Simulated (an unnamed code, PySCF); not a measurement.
HF/3-21G against CCSD(T) for [Al(Me)H]+. Each level is taken at its own relaxed geometries (PySCF for HF/3-21G; the unnamed code for the rest; where no basis is named, def2-TZVP; correlated levels with the program's default frozen cores; DFT functionals carry a dispersion term only where D3 is named; B3LYP without a tag has the VWN-RPA local term).

The structure compared is the lowest at CCSD(T) among those that both levels reach and that pass the checks made (modes over 15 cm⁻¹, clear bonding, no singlet with degenerate open orbitals and, where defined, T1 under 0.022 for singlets or 0.03 for open shells and <S²> within 0.1 of the pure value). Its geometry at CCSD(T):

```xyz
6

Al    -0.6607    -0.9060    -0.4359
C      0.3885     0.5328     0.2563
H      0.1907     0.6628     1.3267
H      0.1408     1.4649    -0.2647
H      1.4553     0.3226     0.1170
H     -1.5147    -2.0770    -0.9994
```
Charge +1, spin multiplicity 1.

```tsv
quantity	HF/3-21G	B3LYP/6-31G*	HF/6-31G*	r2SCANh	CAM-B3LYP	MP2	CCSD(T)
mean Al–H bond of the singlet (Å)	[?]	1.562	1.548	1.553	1.548	1.548	1.555
mean C–Al bond of the singlet (Å)	[?]	1.919	1.928	1.894	1.894	1.903	1.911
mean C–H bond of the singlet (Å)	[?]	1.097	1.086	1.093	1.092	1.093	1.096
highest mode of the singlet (cm⁻¹)	[?]	3133	3284	3137	3132	3159	3112
harmonic zero-point energy of the singlet (kcal/mol)	[?]	26.32	27.95	26.11	26.26	26.38	26.06
```

Problem. Estimate the withheld HF/3-21G values from the levels shown.

Solution. 
- mean Al–H bond of the singlet (Å), HF/3-21G: 1.559
- mean C–Al bond of the singlet (Å), HF/3-21G: 1.948
- mean C–H bond of the singlet (Å), HF/3-21G: 1.087
- highest mode of the singlet (cm⁻¹), HF/3-21G: 3254
- harmonic zero-point energy of the singlet (kcal/mol), HF/3-21G: 28.31

HF/3-21G − CCSD(T): mean Al–H bond of the singlet (Å) +0.004; mean C–Al bond of the singlet (Å) +0.038; mean C–H bond of the singlet (Å) -0.009; highest mode of the singlet (cm⁻¹) +141; harmonic zero-point energy of the singlet (kcal/mol) +2.25.

Singlets are restricted at HF/3-21G, MP2, CCSD(T). Singlets are unrestricted at B3LYP/6-31G*, HF/6-31G*, r2SCANh, CAM-B3LYP. CCSD(T) started from a stationary point reached with r2SCANh/def2-TZVP; MP2 started from a stationary point reached with r2SCANh/def2-TZVP. Only some starts were tried; other isomers or loose complexes may lie lower. Multiplicity 3 is left out (a mode under 15 cm⁻¹ at HF/3-21G). Modes are matched by rank, not by symmetry. 

CCSD(T) is a level with limits of its own, so these are differences from it and not errors. Differences are taken before rounding.
Bonds are judged by distance (1.2 times the sum of covalent radii, 1.32 for bridging hydrogen, 1.5 where pieces are held stiffly; atoms across a flat four-ring of two O, N, S or halogen bridges, and doubly bridged s-block atoms, are not joined).
